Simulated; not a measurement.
One change: `N[CH](O)[InH2]` becomes `NC(O)SS`.

PBE0-D4/def2-TZVP geometries, multiplicity 1. Each molecule was computed in one conformer, which needn't be the lowest.

Elements past krypton have def2 core potentials.

```tsv
property	`N[CH](O)[InH2]`
LUMO energy (B3LYP/def2-TZVPP) / eV	-1.71
LUMO energy (PBE0/def2-TZVPP) / eV	-1.41
size of the dipole moment (PBE/def2-TZVPP) / D	2.24
LUMO energy (ωB97M-V/def2-TZVPP) / eV	0.04
size of the dipole moment (B3LYP/def2-TZVPP) / D	2.16
LUMO energy (PBE/def2-TZVPP) / eV	-2.16
```

(1) What does the change do to each property? (Estimate.)

Results:

(1) The program gave:
```tsv
property	`NC(O)SS`	shift
LUMO energy (B3LYP/def2-TZVPP) / eV	-0.79	0.92
LUMO energy (PBE0/def2-TZVPP) / eV	-0.54	0.87
size of the dipole moment (PBE/def2-TZVPP) / D	1.83	-0.41
LUMO energy (ωB97M-V/def2-TZVPP) / eV	1.52	1.48
size of the dipole moment (B3LYP/def2-TZVPP) / D	1.81	-0.35
LUMO energy (PBE/def2-TZVPP) / eV	-1.54	0.62
```

With PBE0 the HOMO falls by 0.07 eV and the LUMO rises by 0.87 eV, so the gap widens by about 0.94 eV. PBE moves the HOMO by -0.02 eV and ωB97M-V by -0.07 eV. Dipoles are sizes alone; their direction can turn.

Positive LUMOs are unbound, so they and the gaps depend on the basis.

B3LYP here is the variant with VWN-RPA as its local correlation; programs differ in this.

Wall times of runs on species here (10 atoms): PBE0-D4/def2-TZVPP single point (2 runs), 2.8 to 14 s each; B97M-V/def2-TZVPP single point (2 runs), 8 to 23 s each; PBE0-D4/def2-TZVP relaxation (2 runs), 1.7 to 2.6 min each; PBE0-D4/def2-TZVP vibrational analysis (2 runs), 2.4 to 6.7 min each. They ran on 4 threads of AMD EPYC 7R13 (where recorded). Some hosts were shared, so the times are rough. The program was a development build.
